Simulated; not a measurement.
Results of a calculation; reference values are marked as such.
Ts I, 117 electrons, occupied as [Rn] 5f14 6d10 7s2 7p5 (a chosen configuration; the ground configuration is not known). Level of theory: scalar-relativistic Kohn-Sham, BLYP, spin-polarised, spherical densities, finite nucleus; open shells are filled with parallel spins first (spin-orbit coupling, left out, can overturn this in heavy ions); Fermi nuclear charge, rms radius 6.13 fm (estimated from 0.836 A^(1/3) + 0.57 fm) (a radial shooting solver on a logarithmic mesh with Libxc functionals).

Normalised radial functions P(r) = r R(r), r in bohr:

```
   r/bohr * 6p down, o 7p down (the largest magnitude, 1.18, reaches the edge; | marks zero, & curves that meet)
 0.001307                             &
   0.0018                             &
 0.002458                             o*
 0.003386                             o*
 0.004662                             |o*
 0.006421                             |o *
 0.008772                             |o  *
  0.01208                             | o  *
  0.01664                             | o   *
  0.02273                             | o   *
   0.0313                             |o  *
   0.0431                             &
  0.05936                       *   o |
  0.08109                     *    o  |
   0.1117                           *o|
   0.1538                             |  o    *
   0.2101                             |  o      *
   0.2893                         * o |
   0.3984             *          o    |
   0.5487                           * o
   0.7496                             |      o             *
    1.032                             |    o                     *
    1.422                        o    |               *
    1.942               o             |    *
    2.675              o              |*
    3.683                   o         *
    5.072                        o    *
    6.929                           o *
    9.543                             &
```

6p down: eigenvalue -102.84 eV, 4 radial nodes at r = 0.0425, 0.120, 0.268, 0.566 bohr, <r> = 1.02 bohr, 90 % of the charge inside 1.45 bohr. 7p down: eigenvalue -5.776 eV, 5 radial nodes at r = 0.0425, 0.120, 0.266, 0.549, 1.22 bohr, <r> = 2.88 bohr, 90 % of the charge inside 4.31 bohr.

The calculation behind this took 0.45 s of wall time on one thread (processor not recorded).
